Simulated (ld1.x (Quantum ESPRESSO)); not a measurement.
Ge (Z = 32): ultrasoft pseudisation with LDA (PZ), scalar-relativistic reference atom.

Input for ld1.x (Quantum ESPRESSO) 7.5:

```
&input
   title='Ge', zed=32., rel=1, dft='PZ', iswitch=3,
   config='[Ar] 3d10 4s2 4p0.5',
   nld=3, rlderiv=1.30, eminld=-15.0, emaxld=5.0, deld=0.04
 /
 &inputp
   pseudotype=3, tm=.true., lloc=-2, rcloc=1.15,
   nlcc=.true., new_core_ps=.true., rcore=0.55,
   which_augfun='PSQ', rmatch_augfun=0.70,
   file_pseudopw='Ge.UPF', file_wfcaegen='ae.wfc', file_wfcncgen='nc.wfc', file_beta='beta', file_chi='chi', file_wfcusgen='us.wfc'
 /
6
3S  1  0   2.00   0.00  1.00  1.15  0.0
4S  2  0   2.00   0.00  1.00  1.15  0.0
3P  2  1   6.00   0.00  1.05  1.20  0.0
4P  3  1   0.50   0.00  1.05  1.20  0.0
3D  3  2  10.00   0.00  0.60  0.70  0.0
3D  3  2   0.00  -1.60  0.60  0.70  0.0
 &test
   configts(1)='3s2 3p6 3d10 4s2 4p0.5'
 /
```

Command:

```bash
ld1.x < Ge.in > Ge.out
```

Resulting log (shortened: banner, matrices, multipoles, cross overlaps and the repeated all-electron block are left out):

```
[... start of the log left out ...]
     s(3P/3P) =  1.000000  <r> =   0.6477  <r2> =    0.4943  r(max) =   0.5402
     s(3D/3D) =  1.000000  <r> =   0.7339  <r2> =    0.6896  r(max) =   0.5012
     s(4S/4S) =  1.000000  <r> =   1.9775  <r2> =    4.4635  r(max) =   1.6850
     s(4P/4P) =  1.000000  <r> =   2.4121  <r2> =    6.6968  r(max) =   2.0072

     ------------------------ End of All-electron run ------------------------

     --------------------- Generating US pseudopotential ---------------------

      Generating local potential from pseudized AE potential:
      Matching radius rcloc =   1.1500
      Enforcing V''(0)=0 (lloc=-2)

      Local pseudo, rcloc= 1.144 Estimated cut-off energy=    24.03 Ry

      Computing core charge for nlcc:

       r > 0.55 : true rho core
      Core charge pseudized with two Bessel functions
      Integrated core pseudo-charge :   1.00
      Wfc-us  3S rcutus= 1.144  Estimated cut-off energy=    42.44 Ry
      Wfc-us  4S rcutus= 1.144  Estimated cut-off energy=    87.85 Ry
      Wfc-us  3P rcutus= 1.202  Estimated cut-off energy=    59.50 Ry
      Wfc-us  4P rcutus= 1.202  Estimated cut-off energy=   113.22 Ry
      Wfc-us  3D rcutus= 0.694  Estimated cut-off energy=   235.65 Ry
      Wfc-us  3D rcutus= 0.694  Estimated cut-off energy=   241.33 Ry

     Message from routine find_qi:
     qmax not found

 %%%%%%%%%%%%%%%%%%%%%%%%%%%%%%%%%%%%%%%%%%%%%%%%%%%%%%%%%%%%%%%%%%%%%%%%%%%%%%
     Error in routine compute_q_3bess (1):
     problem with the q_i coefficients
 %%%%%%%%%%%%%%%%%%%%%%%%%%%%%%%%%%%%%%%%%%%%%%%%%%%%%%%%%%%%%%%%%%%%%%%%%%%%%%

     stopping ...
```

The run stopped because no Bessel wave vectors were found for the pseudised augmentation function at its matching radius.

The run took about 1.3 s on one core of a shared server CPU.
